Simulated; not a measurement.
The same redistribution along the group B, Al, Ga, In.

Computed with an electronic-structure code on PBE0-D4/def2-TZVP structures; ΔE is electronic, products minus reactants. CBS: MP2 limit from def2 TZ/QZ plus the TZ coupled-cluster correction, frozen cores. This one scheme is used for every species. DFT in def2-TZVPP. Elements past krypton have def2 core potentials. For Ga, In outer-core shells are correlated without core-valence functions, which leaves a few kJ/mol of doubt a bond. Scalar relativity is left out up to krypton. Each species was taken in one conformer, which may not be the lowest.

```tsv
reaction	CCSD(T)/CBS(def2) (kJ/mol)
`BF` + `CO[Si](S)(Cl)Cl` → `FBS` + `CO[SiH](Cl)Cl`	?
`[F][AlH2]` + `CO[Si](S)(Cl)Cl` → `[F][AlH][SH]` + `CO[SiH](Cl)Cl`	-64
`[F][GaH2]` + `CO[Si](S)(Cl)Cl` → `[F][GaH][SH]` + `CO[SiH](Cl)Cl`	-44
`[F][InH2]` + `CO[Si](S)(Cl)Cl` → `[F][InH][SH]` + `CO[SiH](Cl)Cl`	-41
```

Task: Fill in the missing values. (An estimate is asked.)

Result: the program gave: `BF` + `CO[Si](S)(Cl)Cl` → `FBS` + `CO[SiH](Cl)Cl`: -26.4 kJ/mol.

Largest T1 diagnostic: 0.016, for `[F][InH2]`.

Wall-clock times of runs on species here: PBE0-D4/def2-TZVP vibrational analysis (9 runs), 2.1 s to 2.3 min each. They ran on 2 to 4 threads of various AMD EPYC and Arm Neoverse processors (where recorded). Some shared hosts; development build.
